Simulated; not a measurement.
Problem. Coulomb parameter of the 5d shell of the gold ion Au3+ in the model configuration [Xe] 4f14 5d6.5 6p1.5, as a second difference U = [E(n + 0.25) + E(n - 0.25) - 2 E(n)] / (0.25)^2 with all orbitals relaxed. "Bare": the charge of the atom changes with n. "Screened": the 6p shell takes up the change at fixed total charge, which measures U(5d,5d) + U(6p,6p) - 2 U(5d,6p). Method: scalar-relativistic Kohn-Sham, r2SCAN, spin-unpolarised, spherical densities, finite nucleus; meta-GGA in the generalised Kohn-Sham scheme; Fermi nuclear charge, rms radius 5.4371 fm; computed with a radial shooting solver on a logarithmic mesh with Libxc functionals. Estimate both.

Solution. U(bare) = 14.040 eV, U(screened by 6p) = 2.287 eV, against the Slater integral F0(5d,5d) = 17.829 eV with frozen orbitals.

Cost: 5 timed runs behind this took 0.13 s of wall time each, on one thread (processor not recorded).
